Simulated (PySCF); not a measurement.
Lr⁶¹⁺: ionisation energy

Lr⁶¹⁺ [Kr] 4d6 (5D) → Lr⁶²⁺ [Kr] 4d5 (6S), as a difference of total energies. Calculation: PySCF 2.14, in an uncontracted even-tempered set (18 s from 9.8 bohr⁻², ratio 2.5; 14 p from 13 bohr⁻², ratio 2.5; 8 d from 13 bohr⁻², ratio 2.5; 4 f from 56 bohr⁻², ratio 2.7; 3 g from 84 bohr⁻², ratio 2.7); the spin-free X2C one-electron Hamiltonian (Gaussian nucleus). Correlated levels: outer shells: [Ar] 3d10 frozen; virtual orbitals above 40 to 60 times the deepest correlated orbital energy dropped. The calculations carry no spin-orbit coupling.

```tsv
method	ionisation energy (eV)
UHF	4113.4
MP2 (outer shells)	4113.7
SCS-MP2 (outer shells)	4113.9
CCSD (outer shells)	4113.7
CCSD(T) (outer shells)	4113.7
```

Spin-orbit coupling is strong in these open shells (close to jj coupling). The scalar numbers leave it out and a first-order estimate fails, so it can dominate the gap to the real levels.

Breit and QED terms and the two-electron picture change are absent.

For comparison: 4082 ± 12 eV (theoretical estimate listed by NIST; NIST Atomic Spectra Database, ionization energies).
